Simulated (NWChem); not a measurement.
```tsv
	SMILES	formula	geometry optimised at
A	FCB(F)CF	C2H4BF3	PBE0/def2-SVP
B	[SH][Al]([F])[O]C	CH4AlFOS	PBE0/def2-SVP
C	C#C/C=N/C#N	C4H2N2	PBE0/def2-SVP
D	COBP	CH6BOP	PBE-D3(BJ)/def2-SVP
```

Rank by dipole moment, lowest first, as NWChem gives it at PBE/3-21G. Flexible species stand in one conformer each, which need not be the lowest.

A (1.44 D), B (1.95 D), D (2.28 D), C (4.79 D)
